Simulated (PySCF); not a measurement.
# Correlation energy of Db⁷⁶⁺ (dubnium, charge +76)

[Ar] 3d10 4s1, 2S determinant. Calculation: PySCF 2.14, in an even-tempered Gaussian basis (17 s from 15 bohr⁻², ratio 2.5; 14 p from 19 bohr⁻², ratio 2.5; 7 d from 34 bohr⁻², ratio 2.5; 4 f from 83 bohr⁻², ratio 2.7; 4 g from 120 bohr⁻², ratio 2.7); scalar relativity by spin-free X2C-1e. Frozen: [Ne]; 19 electrons correlated; the 26 highest virtual orbitals of each spin left out.

```json
{"level": "CCSD", "correlation energy (mhartree)": "-910.97"}
{"level": "(T)", "correlation energy (mhartree)": "-0.36"}
{"level": "CCSD(T)", "correlation energy (mhartree)": "-911.33"}
```

Diagnostics: T1 = 6.8e-05, D1 = 0.0003, largest double amplitude 0.003.

Task: Is a single reference adequate?

Result: Yes, within this model without spin-orbit coupling: T1 lies below 0.03 and no double amplitude reaches 0.07.

At this charge the one-electron X2C treatment keeps the bare 1/r₁₂, with no two-electron picture change or Breit term. The effect here is smaller than on the frozen 1s shell; and a scalar Hamiltonian misses the large spin-orbit splitting of the p shells, which matters for ns² → np² pairs.
